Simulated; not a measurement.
C₃H₃F₃O, SMILES `FC[C@@]1(F)O[C@H]1F`. Total charge 0; spin multiplicity 1.

```xyz
10

F    -2.0905    0.2151   -0.4989
C    -0.9950   -0.6102   -0.4578
C     0.0107   -0.0686    0.5088
F    -0.4681    0.0184    1.7635
O     1.3023   -0.6018    0.4205
C     1.1449    0.7588    0.1441
F     1.3478    1.1072   -1.1366
H    -0.5486   -0.6708   -1.4515
H    -1.3127   -1.6038   -0.1277
H     1.6092    1.4555    0.8356
```

Q: What are the harmonic wavenumbers in cm⁻¹ at PBE0-D4/def2-TZVP (finite differences of forces, unscaled)? (Best estimate.)

A: Computed: 82, 188, 246, 299, 422, 464, 571, 615, 800, 919, 974, 1108, 1111, 1147, 1165, 1249, 1299, 1339, 1427, 1488, 1541, 3074, 3143, 3186.

Q: Is this a minimum?

A: Yes, all 24 modes are real.

Q: Give the ideal-gas thermochemistry at 298.15 K and 1 bar (rigid rotor, harmonic oscillator; point group C1, symmetry number 1).

A: Zero-point energy 166.6 kJ/mol; H(298) − E = 185.6 kJ/mol; entropy 335.5 J/(mol·K), of which translation 167.7, rotation 115.0, vibration 52.8; G(298) − E = 85.6 kJ/mol. Modes under 100 cm⁻¹ are hindered rotations or soft bends, so the harmonic entropy is rough.

Wall-clock times of runs on this molecule (10 atoms): PBE0-D4/def2-TZVP relaxation, 58 s; PBE0-D4/def2-TZVP vibrational analysis, 6.1 min. They ran on 4 threads of Intel Xeon at 2.5 GHz. The hosts were shared with other jobs. The program was a development build.
